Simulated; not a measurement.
Ionisation of the hassium ion Hs3+, [Rn] 5f14 6d4 7s1, to [Rn] 5f14 6d4 as the strength of local exchange is varied. Method: Dirac Kohn-Sham, Slater X-alpha exchange (alpha = 2/3 is LDA exchange), no correlation, spin-unpolarised, spherical densities, finite nucleus; open shells are shared between the two j in proportion to 2j + 1; Fermi nuclear charge, rms radius 5.97 fm (estimated from 0.836 A^(1/3) + 0.57 fm); computed with a radial shooting solver on a logarithmic mesh with Libxc functionals.

| alpha | E(Hs3+) (hartree) | exchange (hartree) | IE (eV) | -e of the level emptied (eV) | <r> of it (bohr) |
|---|---|---|---|---|---|
| 0.667 | -42827.1472 | -619.4839 | 37.005 | 32.454 (7s1/2) | 2.393 |
| 0.746 | -42900.5839 | -694.0760 | 37.951 | 33.388 (7s1/2) | 2.366 |
| 0.778 | -42930.3672 | -724.3639 | 38.337 | 33.769 (7s1/2) | 2.355 |
| 1.03 | -43165.6511 | -964.3609 | 41.437 | 36.844 (7s1/2) | 2.273 |
| 1.036 | -43171.2691 | -970.1071 | 41.512 | 36.918 (7s1/2) | 2.271 |

NIST Atomic Spectra Database: 37.7 +/- 0.5 eV (semi-empirical). The Delta-SCF value meets it near alpha = 0.73. Spin polarisation and multiplet splitting are left out, so open shells lie too high by an amount that depends on their filling. Sharing an open shell by 2j + 1 raises it above the true ground level by a part of the spin-orbit splitting, which enters the differences from NIST.

Beside tabulated values, note that spin-unpolarised runs miss the spin-polarisation part of the exchange energy of open shells.

Time and hardware: 10 timed runs behind this took 0.21 to 0.22 s of wall time each (median 0.21 s), on one thread (processor not recorded).
